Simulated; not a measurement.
Reactions of CH$_{3}$F$_{2}$NSi (`C=N[SiH](F)F`).

Calculated with an electronic-structure code (gas phase, PBE0-D4/def2-TZVP geometries, no zero-point term in ΔE). CBS: MP2 limit from def2 TZ/QZ plus the TZ coupled-cluster correction, frozen cores. This one scheme is used for every species. Functionals use def2-TZVPP. B3LYP here is the variant with VWN-RPA as its local correlation; programs differ in this. For Ge, Se outer-core shells are correlated without core-valence functions, which leaves a few kJ/mol of doubt a bond. Scalar relativity is left out up to krypton. One conformer a species, not always the lowest.

```
                                                             reaction  HF/CBS(def2) (eV)  r2SCAN-D4 (eV)  B3LYP-D4 (eV)  PBE0-D4 (eV)  CCSD(T)/CBS(def2) (eV)
                          `C=N[SiH](F)F` + H₂S → `F[SiH](F)S` + `C=N`               0.07           -0.09          -0.03         -0.12                   -0.07
        `C=N[SiH](F)F` + `C=C[SiH2]S` → `C=C[SiH2]S[SiH](F)F` + `C=N`               0.05           -0.21          -0.17         -0.24                   -0.18
       `C=N[SiH](F)F` + `[NH2][GeH3]` → `F[SiH](F)[NH][GeH3]` + `C=N`              -0.34           -0.33          -0.34         -0.34                   -0.38
                                     `C=N[SiH](F)F` → `FC(F)=N[SiH3]`               3.90            3.54           3.65          3.46                    3.91
                                    `C=N[SiH](F)F` → `FC1(F)N[SiH2]1`               5.35            4.60           4.78          4.42                    4.94
                  `C=N[SiH](F)F` + `C=C=N` → `C=C=N[SiH](F)F` + `C=N`              -0.26           -0.23          -0.23         -0.22                   -0.23
`C=N[SiH](F)F` + `F[SiH2]OC[SeH]` → `F[SiH2]O[SiH](F)F` + `C=NC[SeH]`              -1.31           -1.18          -1.16         -1.16                   -1.24
            `C=N[SiH](F)F` + `C#CB(F)F` → `C#C[SiH](F)F` + `C=NB(F)F`              -0.06           -0.11          -0.11         -0.12                   -0.08
```

Largest T1 diagnostic: 0.015, for `C=C=N`.

Wall times of runs on species here (3 to 13 atoms): PBE0-D4/def2-TZVPP single point (18 runs), 0.25 to 4.7 s each on 2 to 4 threads, plus one NVIDIA H100 GPU for one of the runs; PBE0-D4/def2-TZVP vibrational analysis (16 runs), 2.9 s to 3.6 min each on 2 to 4 threads. They ran on various AMD EPYC, Arm Neoverse and Intel Xeon processors (where recorded). Some hosts and some GPUs were shared with other jobs. The program was a development build.
